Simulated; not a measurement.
# Nudged elastic band run: FH₄NSSi

input.yaml

```yaml
crystal:
  periodic: [false, false, false]
  atoms:
    - { symbol: "N", position_ang: [-0.914304, 1.01294, 0.414373] }
    - { symbol: Si, position_ang: [0.404787, -0.112622, 0.26736] }
    - { symbol: F, position_ang: [1.841289, 0.496962, -0.455794] }
    - { symbol: S, position_ang: [-0.34248, -1.687554, -1.128041] }
    - { symbol: H, position_ang: [-1.083686, 1.540871, 1.2661] }
    - { symbol: H, position_ang: [-1.496652, 1.275515, -0.376263] }
    - { symbol: H, position_ang: [0.804048, -0.555065, 1.650713] }
    - { symbol: H, position_ang: [0.879197, -2.028046, -1.694247] }
basis:
  gaussian: { orbitals: "6-31G" }
hamiltonian:
  xc: pbe
  dispersion: d4
neb:
  order_check: false
  images: 5
  f_tol: 0.05
  max_iterations: 60
  final_atoms:
    - { symbol: "N", position_ang: [-0.59958314, 0.6447181, 0.74252664] }
    - { symbol: Si, position_ang: [1.29679277, -0.01877848, 0.01302134] }
    - { symbol: F, position_ang: [1.12612018, 1.37884816, -1.05269613] }
    - { symbol: S, position_ang: [0.09754574, -1.60247941, -1.29252268] }
    - { symbol: H, position_ang: [-0.56317181, 1.00098282, 1.70441053] }
    - { symbol: H, position_ang: [-0.80867884, 1.39958275, 0.07285301] }
    - { symbol: H, position_ang: [-1.26402643, -0.13548542, 0.6467593] }
    - { symbol: H, position_ang: [0.80720055, -2.72438752, -0.89015101] }
  initial_path:
    images:
      - { positions_ang: [[-0.914304, 1.01294, 0.414373], [0.404787, -0.112622, 0.26736], [1.841289, 0.496962, -0.455794], [-0.34248, -1.687554, -1.128041], [-1.083686, 1.540871, 1.2661], [-1.496652, 1.275515, -0.376263], [0.804048, -0.555065, 1.650713], [0.879197, -2.028046, -1.694247]] }
      - { positions_ang: [[-0.86243396, 0.90345149, 0.51515968], [0.43429719, -0.14716211, 0.24523022], [1.71282691, 0.59591777, -0.48663529], [-0.29533033, -1.65463256, -1.1560579], [-0.86720339, 1.55235349, 1.20807013], [-1.43736448, 1.19279084, -0.29145758], [0.50495512, -0.45016295, 1.56156028], [0.90245193, -2.04955496, -1.65166855]] }
      - { positions_ang: [[-0.81056391, 0.79396297, 0.61594636], [0.46380738, -0.18170223, 0.22310043], [1.58436482, 0.69487353, -0.51747658], [-0.24818067, -1.62171111, -1.18407479], [-0.65072078, 1.56383597, 1.15004027], [-1.37807696, 1.11006667, -0.20665216], [0.20586225, -0.3452609, 1.47240757], [0.92570686, -2.07106392, -1.60909009]] }
      - { positions_ang: [[-0.75869387, 0.68447446, 0.71673305], [0.49331758, -0.21624234, 0.20097065], [1.45590273, 0.7938293, -0.54831787], [-0.201031, -1.58878967, -1.21209169], [-0.43423817, 1.57531846, 1.0920104], [-1.31878944, 1.02734251, -0.12184675], [-0.09323063, -0.24035885, 1.38325485], [0.94896179, -2.09257287, -1.56651164]] }
      - { positions_ang: [[-0.70565696, 0.67122234, 0.72533091], [0.76114264, -0.15042105, 0.13832088], [1.34597521, 0.98883558, -0.71644396], [-0.10150542, -1.59335292, -1.23890202], [-0.47721605, 1.38387324, 1.29614378], [-1.14875257, 1.15142259, -0.05694683], [-0.4834959, -0.20540104, 1.13775633], [0.90170805, -2.30317776, -1.34105809]] }
      - { positions_ang: [[-0.65262005, 0.65797022, 0.73392877], [1.02896771, -0.08459976, 0.07567111], [1.23604769, 1.18384187, -0.88457004], [-0.00197984, -1.59791616, -1.26571235], [-0.52019393, 1.19242803, 1.50027715], [-0.97871571, 1.27550267, 0.00795309], [-0.87376116, -0.17044323, 0.89225782], [0.8544543, -2.51378264, -1.11560455]] }
      - { positions_ang: [[-0.59958314, 0.6447181, 0.74252664], [1.29679277, -0.01877848, 0.01302134], [1.12612018, 1.37884816, -1.05269613], [0.09754574, -1.60247941, -1.29252268], [-0.56317181, 1.00098282, 1.70441053], [-0.80867884, 1.39958275, 0.07285301], [-1.26402643, -0.13548542, 0.6467593], [0.80720055, -2.72438752, -0.89015101]] }
```

Run as:

```bash
$ dft run input.yaml --threads 1 --pin off --max-ram 2048MiB --backend cpu --events-out ev --progress --plain --runs-dir out
```

Output, in part (warnings, iteration lines, the closing report on the highest movable image, with atoms numbered from 0):

```
NEB end point (image 0): max|allowed force component| = 5.976e-3 eV/Å (the criterion of neb.relax_end_points is 1.000e-2)
NEB end point (image 6): max|allowed force component| = 1.479e-2 eV/Å (the criterion of neb.relax_end_points is 1.000e-2)
NEB iter   1: max|band force component| = 9.891e0 eV/Å  barrier→ = 5.4253 eV  barrier← = 5.1674 eV  Δτ_max = 0.1966 Å  (171 SCF iters)
NEB iter   2: max|band force component| = 3.387e0 eV/Å  barrier→ = 3.4949 eV  barrier← = 3.2370 eV  Δτ_max = 0.2000 Å  (149 SCF iters)
NEB iter   3: max|band force component| = 1.563e0 eV/Å  barrier→ = 2.6903 eV  barrier← = 2.4324 eV  Δτ_max = 0.2000 Å  (142 SCF iters)
NEB iter   4: max|band force component| = 2.313e0 eV/Å  barrier→ = 2.3116 eV  barrier← = 2.0537 eV  Δτ_max = 0.0997 Å  (147 SCF iters)
NEB iter   5: max|band force component| = 1.707e0 eV/Å  barrier→ = 1.9793 eV  barrier← = 1.7214 eV  Δτ_max = 0.1006 Å  (135 SCF iters)
NEB iter   6: max|band force component| = 2.435e0 eV/Å  barrier→ = 1.5593 eV  barrier← = 1.3014 eV  CI = image 3  Δτ_max = 0.1946 Å  (136 SCF iters)
NEB iter   7: max|band force component| = 1.271e0 eV/Å  barrier→ = 2.3238 eV  barrier← = 2.0659 eV  CI = image 3  Δτ_max = 0.2000 Å  (137 SCF iters)
NEB iter   8: max|band force component| = 1.257e0 eV/Å  barrier→ = 2.3843 eV  barrier← = 2.1264 eV  CI = image 3  Δτ_max = 0.0786 Å  (139 SCF iters)
NEB iter   9: max|band force component| = 3.535e-1 eV/Å  barrier→ = 2.3423 eV  barrier← = 2.0844 eV  CI = image 3  Δτ_max = 0.0493 Å  (133 SCF iters)
NEB iter  10: max|band force component| = 1.362e-1 eV/Å  barrier→ = 2.3288 eV  barrier← = 2.0709 eV  CI = image 3  Δτ_max = 0.0456 Å  (131 SCF iters)
NEB iter  11: max|band force component| = 1.346e-1 eV/Å  barrier→ = 2.3256 eV  barrier← = 2.0678 eV  CI = image 3  Δτ_max = 0.1229 Å  (131 SCF iters)
NEB iter  12: max|band force component| = 3.359e-1 eV/Å  barrier→ = 2.3281 eV  barrier← = 2.0702 eV  CI = image 3  Δτ_max = 0.0620 Å  (136 SCF iters)
NEB iter  13: max|band force component| = 1.875e-1 eV/Å  barrier→ = 2.3204 eV  barrier← = 2.0625 eV  CI = image 3  Δτ_max = 0.0346 Å  (132 SCF iters)
NEB iter  14: max|band force component| = 1.308e-1 eV/Å  barrier→ = 2.3188 eV  barrier← = 2.0609 eV  CI = image 3  Δτ_max = 0.0281 Å  (134 SCF iters)
NEB iter  15: max|band force component| = 5.601e-2 eV/Å  barrier→ = 2.3177 eV  barrier← = 2.0598 eV  CI = image 3  Δτ_max = 0.0181 Å  (123 SCF iters)
NEB iter  16: max|band force component| = 4.597e-2 eV/Å  barrier→ = 2.3175 eV  barrier← = 2.0596 eV  CI = image 3  Δτ_max = 0.0000 Å  (242 SCF iters)
Total energy: -22968.81692538 eV, -844.0884531843 hartree
Atom 0 at    -0.759521     0.799325     0.609920 Å, force    -0.046707     0.026338    -0.008471 eV/Å
Atom 1 at     0.812367    -0.180489     0.119270 Å, force     0.020435    -0.014769    -0.002695 eV/Å
Atom 2 at     1.908369     1.019032    -0.477143 Å, force    -0.000553     0.006283    -0.001120 eV/Å
Atom 3 at    -0.106766    -1.351306    -1.607799 Å, force     0.003016     0.000717    -0.007603 eV/Å
Atom 4 at    -0.663614     1.737092     1.013940 Å, force     0.018219    -0.005295     0.002707 eV/Å
Atom 5 at    -1.680353     0.628035     0.189583 Å, force     0.001668    -0.005459     0.001127 eV/Å
Atom 6 at    -0.033374    -0.183759     1.537003 Å, force     0.006168    -0.005873     0.012736 eV/Å
Atom 7 at     0.615091    -2.524929    -1.440573 Å, force    -0.002246    -0.001942     0.003318 eV/Å
Dipole moment:    -0.405372     0.031156     0.490687 e Å
```

The forces met the threshold. Neighbouring images differ by up to 2.0 eV, so the band resolves the path poorly. A vibrational analysis at the climbing image gives one clearly imaginary mode, 1243i cm⁻¹: a first-order saddle point. The orbitals stay closed-shell, which can raise the energy where a bond breaks towards radicals; this wasn't checked here. Limits of this set-up: no polarisation functions.

Final band (atoms are numbered from 1 in the order of the input):

| image | path coordinate (Å) | energy (kJ/mol) | Si2–H7 (Å) | N1–H7 (Å) |
| --- | --- | --- | --- | --- |
| 0 | 0.00 | 0.0 | 1.51 | 2.63 |
| 1 | 0.77 | 8.8 | 1.51 | 2.67 |
| 2 | 1.54 | 73.5 | 1.50 | 2.27 |
| 3 | 2.30 | 223.6 | 1.65 | 1.53 |
| 4 | 3.46 | 29.6 | 2.58 | 1.03 |
| 5 | 4.61 | 26.5 | 2.67 | 1.03 |
| 6 | 5.77 | 24.9 | 2.64 | 1.03 |

Time of the run: 3.1 min on 1 thread of Intel(R) Xeon(R) Processor @ 2.70GHz, on a shared host, peak memory 0.12 GiB.
